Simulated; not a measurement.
Reaction (ligand exchange at the Al–N bond): `CC(C)[NH][AlH2]` + `O[SiH2][AlH2]` → `[AlH2][O][SiH2][AlH2]` + `CC(C)N`

Program: an electronic-structure code. Geometries: PBE0-D4/def2-TZVP. ΔE: electronic, gas phase. CCSD(T)/CBS is the MP2 limit (def2-TZVPP, def2-QZVPP) plus CCSD(T) − MP2 in def2-TZVPP, frozen cores. DFT in def2-TZVPP. B3LYP here is the variant with VWN-RPA as its local correlation; programs differ in this. One conformer a species, not always the lowest.

| level | ΔE (kcal/mol) | difference from CCSD(T)/CBS |
| --- | --- | --- |
| LDA (SPW92) | -12.3 | 2.7 |
| BLYP-D4 | -14.1 | 0.9 |
| r2SCANh-D4 | -15.1 | -0.1 |
| BLYP | -14.9 | 0.1 |
| r2SCAN | -15.0 | 0.0 |
| B3LYP | -15.7 | -0.7 |
| r2SCANh | -15.2 | -0.2 |
| r2SCAN0 | -15.6 | -0.6 |
| BHLYP | -17.1 | -2.1 |
| LC-ωPBE | -15.1 | -0.1 |
| MP2/def2-SVP | -15.1 | -0.1 |
| HF/def2-TZVPP | -19.0 | -4.0 |
| SCS-MP2/def2-TZVPP | -15.5 | -0.5 |
| HF/def2-QZVPP | -19.3 | -4.3 |
| MP2/def2-QZVPP | -15.0 | 0.0 |
| SCS-MP2/def2-QZVPP | -15.7 | -0.7 |
| CCSD(T)/CBS | -15.0 | 0 |

Largest T1 diagnostic among the species: 0.013.

In def2-TZVPP, CCSD(T) changes the Hartree–Fock value by +4.1 kcal/mol (the triples alone add +0.7 kcal/mol) and MP2 changes it by +4.1 kcal/mol. From PBE to PBE0 (25 % exact exchange), in def2-TZVPP and without D4, ΔE moves by −1.2 kcal/mol. Leaving LDA and LC-ωPBE aside and taking each functional with its dispersion term where it has one, the values, not all of them listed here, spread over 4.2 kcal/mol, from BHLYP-D4 to revPBE-D4. LDA lies +1.0 kcal/mol from PBE without D4.

CCSD(T)/CBS has its own doubt, a few kJ/mol and more with outer-core shells, so smaller differences from it don't rank the levels.

Wall times of runs on species here (8 to 15 atoms): revPBE-D4/def2-TZVPP single point (4 runs), 1.8 to 3.1 s each; CCSD(T)/def2-SVP single point (4 runs), 2 to 9.5 s each; LC-wPBE/def2-TZVPP single point (4 runs), 2 to 3.9 s each; r2SCANh-D4/def2-TZVPP single point (4 runs), 3.6 to 8 s each; PBE0-D4/def2-TZVP relaxation (4 runs), 14 to 71 s each; CCSD(T)/def2-TZVPP single point (4 runs), 46 s to 17 min each. They ran on 2 to 4 threads of various Arm Neoverse processors. The hosts were shared, so the times are rough. The program was a development build.
